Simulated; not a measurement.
Gas-phase electronic energies from the program, PBE0-D4/def2-TZVP geometries. CCSD(T)/CBS is the MP2 limit (def2-TZVPP, def2-QZVPP) plus CCSD(T) − MP2 in def2-TZVPP, frozen cores. This one scheme is used for every species. Functionals use def2-TZVPP. For Ge outer-core shells are correlated without core-valence functions, which leaves a few kJ/mol of doubt a bond. Scalar relativity is left out up to krypton. Each species was taken in one conformer, which may not be the lowest.

Consider the cleavage of the Ge–B bond: `[CH3][GeH2][B](O)O` + `C[SiH2]O` → `C[SiH2][O][GeH2][CH3]` + `OBO`.

| level | ΔE (eV) |
| --- | --- |
| r2SCAN-D4 | -0.67 |
| SCS-MP2/def2-TZVPP | -0.82 |

(1) What does CCSD(T)/CBS give? (Best estimate.)

Largest T1 diagnostic among the species: 0.013.

Results:

(1) The program gave: -0.70 eV. The listed levels differ from it by 0.03, -0.12 eV.

In def2-TZVPP, CCSD(T) changes the Hartree–Fock value by +0.26 eV (the triples alone add +0.03 eV) and MP2 changes it by +0.23 eV. From PBE to PBE0 (25 % exact exchange), in def2-TZVPP and without D4, ΔE moves by −0.07 eV. The D4 term adds −0.05 eV with B3LYP and −0.03 eV with PBE0; it sums over pairs of atoms, weighted by their polarisabilities, and B3LYP, whose exchange is more repulsive, gets the larger term.

B3LYP here is the variant with VWN-RPA as its local correlation; programs differ in this.

CCSD(T)/CBS has its own doubt, a few kJ/mol and more with outer-core shells, so smaller differences from it don't rank the levels.

Wall times of runs on species here (6 to 15 atoms): PBE0-D4/def2-TZVPP single point (4 runs), 2.6 to 6 s each on 2 to 4 threads, plus one NVIDIA H100 GPU for one of the runs; PBE0-D4/def2-TZVP vibrational analysis (2 runs), 2.1 to 3.3 min each on 2 to 4 threads. They ran on AMD EPYC 7R13 or Arm Neoverse V2 (where recorded). Some hosts and some GPUs were shared, so the times are rough. The program was a development build.
